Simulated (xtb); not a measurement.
H9NSi3, charge -2, singlet, at the geometry of the source list (a state made from the parent by changing its charge); xtb with GFN1-xTB.

The xtb input:
```
$ xtb mol.xyz --gfn 1 --chrg -2 --uhf 0 --json

# file mol.xyz
13

Si     0.29050000     1.65010000     0.46560000
N      0.02740000     0.03590000    -0.14180000
Si    -1.60230000    -0.50860000    -0.44500000
Si     1.31580000    -1.13630000    -0.04120000
H     -0.67150000     2.52910000    -0.19530000
H      0.09980000     1.69860000     1.91870000
H      1.66110000     2.02730000     0.12760000
H     -2.34510000     0.62040000    -1.00050000
H     -1.52560000    -1.60700000    -1.40550000
H     -2.23820000    -0.96780000     0.79390000
H      1.36620000    -1.74340000     1.29260000
H      1.05450000    -2.16190000    -1.04860000
H      2.56750000    -0.43640000    -0.32050000
```

It wrote (shortened):

```
   ID    Z sym.   atoms
    1   14 Si     1, 3, 4
    2    7 N      2
    3    1 H      5-13

           -------------------------------------------------
          |                Calculation Setup                |
           -------------------------------------------------

molecular fragmentation (1/2 indicates fragments):
1111122122122
# atoms in fragment 1/2:     7     6
 fragment masses (1/2) :      101.29        6.05
CMA distance (Bohr)    :   0.729
constraining FC (au)   :  0.0500

           -------------------------------------------------
          |                 G F N 1 - x T B                 |
           -------------------------------------------------

          ...................................................
          :                      SETUP                      :
          :.................................................:
          :  # basis functions                  52          :
          :  # atomic orbitals                  49          :
          :  # shells                           29          :
          :  # electrons                        28          :
          :  # halogen bonds                     0          :
          :  max. iterations                   250          :
          :  Hamiltonian                  GFN1-xTB          :
          :  restarted?                      false          :
          :  GBSA solvation                  false          :
          :  PC potential                    false          :
          :  electronic temp.          300.0000000     K    :
          :  accuracy                    1.0000000          :
          :  -> integral cutoff          0.2500000E+02      :
          :  -> integral neglect         0.1000000E-07      :
          :  -> SCF convergence          0.1000000E-05 Eh   :
          :  -> wf. convergence          0.2000000E-04 e    :
          :  Broyden damping             0.4000000          :
          :  net charge                         -2          :
          :  unpaired electrons                  0          :
          ...................................................

 iter      E             dE          RMSdq      gap      omega  full diag
   1    -13.8502928 -0.138503E+02  0.676E+00    0.65       0.0  T
   2    -13.9051850 -0.548923E-01  0.390E+00    0.70       1.0  T
   3    -13.9069826 -0.179757E-02  0.129E+00    0.62       1.0  T
   4    -13.9101594 -0.317677E-02  0.289E-01    0.64       1.0  T
   5    -13.9104989 -0.339554E-03  0.216E-01    0.66       1.0  T
   6    -13.9110860 -0.587043E-03  0.138E-01    0.69       1.0  T
   7    -13.9119399 -0.853907E-03  0.126E-01    0.72       1.0  T
   8    -13.9114413  0.498566E-03  0.113E-01    0.70       1.0  T
   9    -13.9116561 -0.214765E-03  0.114E-01    0.71       1.0  T
  10    -13.9111092  0.546878E-03  0.130E-01    0.69       1.0  T
  11    -13.9197120 -0.860283E-02  0.464E-01    0.79       1.0  T
  12    -13.9314551 -0.117431E-01  0.746E-01    0.83       1.0  T
  13    -13.9299168  0.153833E-02  0.716E-01    0.82       1.0  T
  14    -13.9235462  0.637055E-02  0.574E-01    0.81       1.0  T
  15    -13.9227393  0.806981E-03  0.554E-01    0.80       1.0  T
  16    -13.9166476  0.609161E-02  0.363E-01    0.78       1.0  T
  17    -13.9129533  0.369432E-02  0.187E-01    0.74       1.0  T
  18    -13.9117089  0.124447E-02  0.118E-01    0.71       1.0  T
  19    -13.9111252  0.583604E-03  0.130E-01    0.69       1.0  T
  20    -13.9109025  0.222704E-03  0.155E-01    0.68       1.0  T
  21    -13.9108588  0.437047E-04  0.161E-01    0.68       1.0  T
  22    -13.9109457 -0.868490E-04  0.149E-01    0.68       1.0  T
  23    -13.9111169 -0.171194E-03  0.131E-01    0.69       1.0  T
  24    -13.9114101 -0.293220E-03  0.115E-01    0.70       1.0  T
  25    -13.9120406 -0.630472E-03  0.130E-01    0.72       1.0  T
  26    -13.9126910 -0.650379E-03  0.168E-01    0.74       1.0  T
  27    -13.9136672 -0.976278E-03  0.224E-01    0.75       1.0  T
[...]
 220    -86.3976641 -0.420221E+01  0.101E+03  368.50       1.0  T
 221   -244.0335377 -0.157636E+03  0.152E+02   63.22       1.0  T
 222    -81.3750302  0.162659E+03  0.106E+03  314.58       1.0  T
 223    -81.9080203 -0.532990E+00  0.908E+02  290.10       1.0  T
 224   -232.5415508 -0.150634E+03  0.251E+02   71.36       1.0  T
 225    -87.3816985  0.145160E+03  0.864E+02  189.73       1.0  T
 226    -77.7143027  0.966740E+01  0.901E+02  294.81       1.0  T
 227   -232.2291438 -0.154515E+03  0.239E+02  453.40       1.0  T
 228    -76.2727363  0.155956E+03  0.780E+02  173.86       1.0  T
 229    -66.9653084  0.930743E+01  0.949E+02  413.00       1.0  T
 230   -253.9145099 -0.186949E+03  0.548E+01   20.38       1.0  T
 231    -66.3824813  0.187532E+03  0.824E+02  229.39       1.0  T
 232    -87.4355972 -0.210531E+02  0.118E+03  444.63       1.0  T
 233   -193.0937961 -0.105658E+03  0.356E+02  142.58       1.0  T
 234   -230.3861831 -0.372924E+02  0.568E+02 1739.41       1.0  T
 235    -65.1160292  0.165270E+03  0.157E+03  877.36       1.0  T
 236    -79.9364041 -0.148204E+02  0.550E+02  117.09       1.0  T
 237    -97.4685334 -0.175321E+02  0.243E+02    9.63       1.0  T
 238   -224.7408020 -0.127272E+03  0.462E+02 1630.32       1.0  T
 239    -73.1708611  0.151570E+03  0.112E+03  377.06       1.0  T
 240    -76.8739047 -0.370304E+01  0.633E+02  157.22       1.0  T
 241   -252.1214353 -0.175248E+03  0.126E+02   21.15       1.0  T
 242   -241.4095661  0.107119E+02  0.519E+01    1.56       1.0  T
 243    -79.0660803  0.162343E+03  0.570E+02  104.10       1.0  T
 244   -229.5892882 -0.150523E+03  0.142E+02  227.06       1.0  T
 245   -100.5138135  0.129075E+03  0.807E+02  129.73       1.0  T
 246    -90.2573205  0.102565E+02  0.656E+02  156.84       1.0  T
 247   -256.8915420 -0.166634E+03  0.210E+01    5.18       1.0  T
 248   -179.9773806  0.769142E+02  0.198E+02   12.96       1.0  T
 249   -256.6493931 -0.766720E+02  0.857E+01    5.83       1.0  T
 250   -256.3968424  0.252551E+00  0.676E+01    4.03       1.0  T

   *** convergence criteria cannot be satisfied within 250 iterations ***

         #    Occupation            Energy/Eh            Energy/eV
      -------------------------------------------------------------
         1        2.0000          -18.0261040            -490.5153
       ...           ...                  ...                  ...
         8        2.0000          -13.3240601            -362.5661
         9        2.0000          -13.1835728            -358.7433
        10        2.0000           -6.0516926            -164.6749
        11        2.0000           -5.9024501            -160.6138
        12        2.0000           -5.8658266            -159.6173
        13        2.0000           -5.0971357            -138.7001
        14        2.0000           -4.6231315            -125.8018 (HOMO)
        15                         -4.4748829            -121.7678 (LUMO)
ERROR STOP

Error termination. Backtrace:
        16                         -4.4452077            -120.9603
        17                         -4.2543984            -115.7681
        18                         -3.9897031            -108.5653
        19                          0.2116221               5.7585
       ...                                ...                  ...
        49                          6.6998388             182.3119
      -------------------------------------------------------------
                  HL-Gap            0.1482486 Eh            4.0341 eV
             Fermi-level           -4.5490072 Eh         -123.7848 eV

########################################################################
[ERROR] Program stopped due to fatal error
-3- Single point calculation terminated
-2- xtb_calculator_singlepoint: Electronic structure method terminated
-1- scf: Self consistent charge iterator did not converge
########################################################################

abnormal termination of xtb
```

The run did not converge; its last values are not results.
